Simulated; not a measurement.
C2H10AlN, singlet: at the end structure of a reaction step.

Input (in.yaml):

```yaml
crystal:
  periodic: [false, false, false]
  atoms:
    - {symbol: Al, position_ang: [-0.025509, -1.584508, 0.314079]}
    - {symbol: H, position_ang: [-2.834497, -1.420640, 0.114871]}
    - {symbol: H, position_ang: [-0.098264, -2.561179, -0.930946]}
    - {symbol: H, position_ang: [-0.268643, -2.012836, 1.819623]}
    - {symbol: H, position_ang: [-2.554973, -0.737180, -0.012804]}
    - {symbol: N, position_ang: [0.434101, 0.101199, 0.006241]}
    - {symbol: C, position_ang: [0.554813, 1.101146, 1.038507]}
    - {symbol: C, position_ang: [0.700889, 0.632959, -1.307563]}
    - {symbol: H, position_ang: [1.564650, 1.535466, 1.064966]}
    - {symbol: H, position_ang: [-0.149672, 1.931801, 0.883869]}
    - {symbol: H, position_ang: [0.351360, 0.669493, 2.021427]}
    - {symbol: H, position_ang: [0.605833, -0.146448, -2.067388]}
    - {symbol: H, position_ang: [1.716763, 1.047955, -1.377441]}
    - {symbol: H, position_ang: [0.003050, 1.442671, -1.567543]}
basis:
  gaussian: {orbitals: def2-TZVPP}
hamiltonian: {xc: {name: wB97X-V}}
```

Run by:

```bash
dft run in.yaml --threads 4 --pin off --events-out ev --progress --plain --max-ram 9574MiB
```

Output of the program:

```
Functional definition: wB97X-V
  name "wB97X-V"
  cite "Mardirossian & Head-Gordon, Phys. Chem. Chem. Phys. 16, 9904 (2014) doi:10.1039/C3CP54374A"
  cite "Becke, J. Chem. Phys. 107, 8554 (1997) doi:10.1063/1.475007"
  cite "Vydrov & Van Voorhis, J. Chem. Phys. 133, 244103 (2010) doi:10.1063/1.3521275"
  parameter omega = 0.3/bohr
  parameter cx = 0.167
  parameter cx1 = 0.603
  parameter cx2 = 1.194
  parameter css0 = 0.556
  parameter css1 = -0.257
  parameter cos0 = 1.219
  parameter cos1 = -1.850
  parameter b = 6.0
  parameter c = 0.01
  exchange = spin_sum(e_x_unif_sr(omega)*poly(b97_u_x, 1 - cx, cx1, cx2)) + cx*exact_x_sr(omega) + exact_x_lr(omega)
  correlation = spin_sum(e_c_pw_same_spin*poly(b97_u_same, css0, css1))
      + integral(e_c_pw_opposite_spin*poly(b97_u_opposite, cos0, cos1)) + vv10(b, c)
1393 factors; their error is unknown
381 factors; integrals over basis functions are off by at most 2.6e-5 eV
mean field evaluation 1: about -10317.7149 eV, gradient 4.9e1 eV
mean field evaluation 2: about -10317.4724 eV, gradient 5.2e1 eV
mean field evaluation 4: about -10323.0513 eV, gradient 2.2e0 eV
mean field evaluation 8: about -10323.0712 eV, gradient 7.4e-2 eV
mean field evaluation 16: about -10323.0620 eV, gradient 3.0e-5 eV
mean field -10323.06201055 eV, -379.3655316651 hartree, gradient 3.0e-5 eV, S^2 0.000000; 0 other end points of the search recorded, 0 dependent functions left out
reference -10323.06200803 eV, -379.3655315722 hartree; 21, 21 occupied and 254, 254 virtual orbitals, 1393 factors
Total energy: -10323.06200803 eV, -379.3655315722 hartree
```

The lines “mean field evaluation” count trial sets of orbitals through the whole run, from several starts and some on an approximate energy, so they need not fall steadily or lie above the final value.

Time: 5.5 s of wall clock on 4 CPU threads of an Intel Xeon Platinum 8488C; the host was shared. Peak host memory: 0.71 GiB.
